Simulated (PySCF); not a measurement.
C4H13GeNOSi.
SMILES: `[SiH3][O][GeH2][N]1CCCC1`

The closed-shell ground state was solved at several levels (PySCF, density fitting, gas phase). Isolated species at its PBE0-D3(BJ)/def2-SVP geometry (one conformer only). The calculation is non-relativistic and has no spin–orbit coupling, an omission that weighs most on germanium.

```csv
level,basis functions,total energy (Eh),HOMO (eV),LUMO (eV),gap (eV),dipole (D)
PBE0/pcSseg-1,232,-2655.7854,-6.48,0.40,6.88,2.07
CAM-B3LYP/def2-SVPD,289,-2656.2100,-7.86,1.00,8.86,2.02
```

Q: What might PBE/pcSseg-1 (232 basis functions) give for the same quantities?

A: Total energy -2655.6809 Eh, HOMO -5.18 eV, LUMO -0.49 eV, gap 4.69 eV, dipole 2.06 D.

Q: Over all these levels, which gives the widest orbital gap and which the narrowest?

A: CAM-B3LYP/def2-SVPD (range-separated hybrid) has the widest, 8.86 eV, and PBE/pcSseg-1 (GGA) the narrowest, 4.69 eV. Functional and basis both differ between the two, so the spread mixes both effects.

Q: How far do the dipole and the HOMO energy spread over the levels?

A: The dipole runs from 2.02 to 2.07 D (mean 2.05 D) and the HOMO from -7.86 to -5.18 eV.

Wall times with 21 atoms in the input: PBE/pcSseg-1 NMR shielding, 1.9 min; PBE0/pcSseg-1 NMR shielding, 2 min; TDDFT CAM-B3LYP/def2-SVPD, 7.1 min. They ran on one thread of Arm Neoverse N1. This isn't a like-for-like benchmark. The hosts were shared with other jobs.
